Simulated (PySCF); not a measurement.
NICS in rings of unrelated molecules.

NICS is the negative of the GIAO shielding at a point without a nucleus: at the ring centre (0) and 1 Å above and below it (1); zz is the component along the ring normal. Level: GIAO PBE0/pcSseg-1 (PySCF, non-relativistic, gas phase) on the GFN2-xTB geometries, one conformer each. Atom numbers follow the mapped SMILES.

Question: Order these rings by mean NICS(1)zz, lowest (most negative) first (ppm).
A. ring C5–C6–C7–N8–N9 in `[CH3:1][C:2]([CH3:3])([CH3:4])[c:5]1[cH:6][cH:7][n:8][n-:9]1` (charge -1)
B. ring C5–N6–N7–N8–C9 in `[CH3:1][c:2]1[cH:3][cH:4][c:5]2[n-:6][n:7][n:8][c:9]2[cH:10]1` (charge -1)
C. ring C8–C9–C10 in `[CH3:1][P:2]([C:3]([F:4])=[C:5]([F:6])[F:7])[CH:8]1[CH2:9][CH2:10]1`
D. ring C4–C5–C6–C8–S9 in `[O:1]=[C:2]([F:3])[c:4]1[cH:5][c:6]([SiH3:7])[cH:8][s:9]1`
E. ring C3–C4–C5–C6–P9–C10 in `[CH3:1][S:2][c:3]1[cH:4][cH:5][c:6]([CH:7]=[O:8])[p:9][cH:10]1`

Answer: B (-41.7), A (-33.1), D (-25.3), C (-22.8), E (-21.3).

```tsv
SMILES	ring	NICS(0)	NICS(1)	NICS(1)zz	HOMA	rms pucker (Å)	ring atoms with four or more neighbours
Cc1ccc2[n-]nnc2c1	5-membered ring with 3 N; formal bonds all aromatic	-13.3	-16.4	-41.7	0.87	0.00	0
CC(C)(C)c1ccn[n-]1	5-membered ring with 2 N; formal bonds all aromatic	-11.7	-12.8	-33.1	0.97	0.00	0
O=C(F)c1cc([SiH3])cs1	5-membered ring with S; formal bonds all aromatic	-11.5	-11.2	-25.3	0.87	0.00	0
CP(C(F)=C(F)F)C1CC1	3-membered carbocycle; formal bonds all single	-43.8	-8.7	-22.8	–	0.00	3
CSc1ccc(C=O)pc1	6-membered ring with P; formal bonds all aromatic	-5.8	-9.3	-21.3	0.91	0.00	0
```

NICS(0) gives another order. The isotropic NICS(1) gives another order. Over the 4 rings with a HOMA value its correlation coefficient with NICS(1)zz is 0.05. HOMA uses Krygowski's 1993 parameters; it is left out where a ring has a four-coordinate atom, a triple bond, no multiple bond or a kind of bond without parameters. NICS(1) and NICS(1)zz are means over the two faces.

Cost: 5 timed runs behind this (PBE0/pcSseg-1 NMR shielding; inputs of 14 to 20 atoms) took 32 s to 2 min of wall time each (median 49 s), on one thread of Arm Neoverse N1 or Intel Xeon 6975P-C (where recorded). Some hosts were shared with other jobs.
